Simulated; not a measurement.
The same path of C₃H₁₀BNO (16 atoms, charge 0, multiplicity 1) was run twice with different band settings. The coordinate that changes most is the dihedral B3–O5–C6–H14.

Level of theory: RKS r2SCAN/STO-3G.

Relaxed end points:

```xyz
16
Properties=species:S:1:pos:R:3
C -1.764 -0.863 0.825
N -0.783 0.132 0.330
B 0.496 -0.150 -0.205
C 1.030 -1.640 -0.342
O 1.370 0.834 -0.647
C 0.906 2.217 -0.533
H -2.714 -0.811 0.259
H -1.340 -1.871 0.706
H -1.996 -0.704 1.896
H -1.137 1.105 0.420
H 2.038 -1.656 -0.775
H 0.385 -2.251 -0.988
H 1.081 -2.150 0.631
H -0.004 2.409 -1.140
H 0.691 2.507 0.518
H 1.717 2.868 -0.911
```

```xyz
16
Properties=species:S:1:pos:R:3
C -1.817 -0.871 0.689
N -0.805 0.128 0.271
B 0.512 -0.148 -0.167
C 1.060 -1.636 -0.266
O 1.411 0.841 -0.541
C 0.933 2.222 -0.461
H -2.732 -0.802 0.069
H -1.392 -1.879 0.575
H -2.111 -0.732 1.748
H -1.166 1.100 0.343
H 2.096 -1.647 -0.627
H 0.464 -2.249 -0.957
H 1.045 -2.146 0.708
H 0.654 2.513 0.574
H 1.763 2.876 -0.791
H 0.062 2.408 -1.123
```

Common settings: movable images 7; climbing image yes; spring 5.0 eV/Å²; optimiser quadratic models (default); start path through a guess of the saddle point; end points relaxed.

| run | force threshold | iteration limit |
| --- | --- | --- |
| 1 | 0.05 eV/Å | 37 |
| 2 | 0.5 eV/Å | 43 |

Question: What does each run give, and how far can it be trusted?

Answer: Run 1: converged after 15 iterations, highest image 0.086 eV above the first end. A vibrational analysis at the climbing image gives one clearly imaginary mode, 180i cm⁻¹: a first-order saddle point.
Run 2: converged after 10 iterations, highest image 0.114 eV above the first end. The threshold of 0.5 eV/Å is loose, so the images may lie well off the minimum-energy path. The order of the stationary point at the top wasn't checked.
Limits of this set-up: minimal basis.

Wall time of the runs: r2SCAN/STO-3G relaxation (2 runs, 16 atoms), 68 to 81 s each; r2SCAN/STO-3G vibrational analysis, 3.9 min; r2SCAN/STO-3G path search (2 runs, 16 atoms), 4.4 to 6.7 min each. They ran on one thread of Intel Xeon Platinum 8488C (Sapphire Rapids). Launch command: `dft run input.yaml --threads 1 --pin off --max-ram 2048MiB --backend cpu --events-out ev --progress --plain --runs-dir out`. This isn't a like-for-like benchmark. The hosts were shared with other jobs. The program was a development build.
